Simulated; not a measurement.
Reaction (redistribution): `CC(=O)O[SiH2]Cl` + `CO[SiH]` → `CO[SiH2]OC(C)=O` + `[SiH]Cl`

Gas-phase electronic energies from the program, PBE0-D4/def2-TZVP geometries. CBS: MP2 limit from def2 TZ/QZ plus the TZ coupled-cluster correction, frozen cores. This one scheme is used for every species. Each species was taken in one conformer, which may not be the lowest.

```tsv
species	CCSD(T)/CBS(def2) energy (Eh)
`CC(=O)O[SiH2]Cl`	-978.42332
`CO[SiH]`	-404.67988
`CO[SiH2]OC(C)=O`	-633.66171
`[SiH]Cl`	-749.43948
```

(1) Work out ΔE.

Largest T1 diagnostic among the species: 0.015.

## Answers

(1) ΔE = (-633.66171) + (-749.43948) − (-978.42332) − (-404.67988) = 0.00201 Eh = +5.3 kJ/mol.

In def2-TZVPP, CCSD(T) changes the Hartree–Fock value by +8.6 kJ/mol (the triples alone add +1.7 kJ/mol) and MP2 changes it by +11.4 kJ/mol.

Wall times of runs on species here: PBE0-D4/def2-TZVP vibrational analysis (3 runs), 11 s to 3.6 min each. They ran on 2 to 4 threads of Arm Neoverse V2 (where recorded). Some shared hosts; development build.
